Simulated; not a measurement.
`C[CH]([SiH3])[SnH3]`. Total charge 0; spin multiplicity 1. Sn: def2 effective core potential. Geometry: relaxed with PBE0-D4/def2-TZVP.

```xyz
14

C     0.798    0.846   -1.138
C     0.021    0.513    0.138
Si    1.054   -0.427    1.379
Sn   -1.795   -0.560   -0.329
H     1.691    1.440   -0.918
H     0.196    1.417   -1.851
H     1.135   -0.060   -1.651
H    -0.320    1.434    0.624
H     2.287    0.333    1.734
H     1.472   -1.737    0.807
H     0.279   -0.683    2.624
H    -2.763   -0.766    1.063
H    -1.398   -2.090   -0.982
H    -2.658    0.340   -1.500
```

Problem. What is the dipole moment at PBE/def2-TZVPP? (Best estimate.)

Solution. The calculation gave: 0.98 D, with components (0.10, 0.87, -0.44) D in this frame, pointing from negative to positive charge.

Problem. And with r2SCAN, B3LYP, ωB97M-V? (An estimate is asked.)

Solution. The program gave: r2SCAN 0.98 D, B3LYP 0.95 D, ωB97M-V 0.92 D.

Problem. Give the Mulliken charges with PBE, ωB97M-V, r2SCAN in def2-TZVPP. (Estimate.)

Solution. Computed: 
```json
{"atom": "C1", "PBE": "-0.29", "ωB97M-V": "-0.36", "r2SCAN": "-0.18"}
{"atom": "C2", "PBE": "-0.29", "ωB97M-V": "-0.44", "r2SCAN": "-0.31"}
{"atom": "Si3", "PBE": "0.16", "ωB97M-V": "0.15", "r2SCAN": "0.25"}
{"atom": "Sn4", "PBE": "0.51", "ωB97M-V": "0.46", "r2SCAN": "0.54"}
{"atom": "H5", "PBE": "0.09", "ωB97M-V": "0.12", "r2SCAN": "0.06"}
{"atom": "H6", "PBE": "0.10", "ωB97M-V": "0.12", "r2SCAN": "0.06"}
{"atom": "H7", "PBE": "0.10", "ωB97M-V": "0.13", "r2SCAN": "0.07"}
{"atom": "H8", "PBE": "0.11", "ωB97M-V": "0.15", "r2SCAN": "0.09"}
{"atom": "H9", "PBE": "-0.06", "ωB97M-V": "-0.03", "r2SCAN": "-0.08"}
{"atom": "H10", "PBE": "-0.05", "ωB97M-V": "-0.03", "r2SCAN": "-0.07"}
{"atom": "H11", "PBE": "-0.05", "ωB97M-V": "-0.02", "r2SCAN": "-0.07"}
{"atom": "H12", "PBE": "-0.11", "ωB97M-V": "-0.08", "r2SCAN": "-0.12"}
{"atom": "H13", "PBE": "-0.11", "ωB97M-V": "-0.09", "r2SCAN": "-0.12"}
{"atom": "H14", "PBE": "-0.12", "ωB97M-V": "-0.09", "r2SCAN": "-0.13"}
```

B3LYP here is the variant with VWN-RPA as its local correlation; programs differ in this.

Wall-clock times of runs on this molecule (14 atoms): PBE0-D4/def2-TZVPP single point, 3 s; wB97M-V/def2-TZVPP single point, 3.4 s; PBE0-D4/def2-TZVP relaxation, 27 s. They ran on one NVIDIA H100 GPU, with 2 threads of AMD EPYC 7R13. The hosts and some GPUs were shared, and the program was a development build.
